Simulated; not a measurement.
Compare A (`F/C=C(\[SiH3])CF`) with its isomer B (`C[SiH2]C=C(F)F`).

Program: an electronic-structure code. Geometries: PBE0-D4/def2-TZVP. ΔE: electronic, gas phase. CBS: MP2 limit from def2 TZ/QZ plus the TZ coupled-cluster correction, frozen cores. DFT in def2-TZVPP. B3LYP here is the variant with VWN-RPA as its local correlation; programs differ in this. Each species was taken in one conformer, which may not be the lowest.

Q: Which isomer does CCSD(T)/CBS put lower? Give the gap. (An estimate is asked.)

A: The calculation gave: B, by 16.7 kcal/mol.

Q: Give E(B) − E(A) in kcal/mol with CCSD/def2-TZVPP, B2PLYP, B3LYP, MP2/def2-TZVPP, B3LYP-D4, r2SCAN-D4, CCSD(T)/def2-TZVPP. (An estimate is asked.)

A: the program gave: CCSD/def2-TZVPP -16.7, B2PLYP -17.2, B3LYP -17.1, MP2/def2-TZVPP -18.0, B3LYP-D4 -16.7, r2SCAN-D4 -19.5, CCSD(T)/def2-TZVPP -16.8. None reverses the order clearly.

Largest T1 diagnostic: 0.012.

In def2-TZVPP, CCSD(T) changes the Hartree–Fock value by −0.8 kcal/mol (the triples alone add −0.1 kcal/mol) and MP2 changes it by −2.0 kcal/mol.

Wall-clock times of runs on species here (12 atoms): PBE0-D4/def2-TZVPP single point (2 runs), 3.7 to 6 s each; CCSD(T)/def2-TZVPP single point (2 runs), 6.2 to 9.4 min each. They ran on 4 threads of Arm Neoverse N1 or Arm Neoverse V1. The hosts were shared with other jobs. The program was a development build.
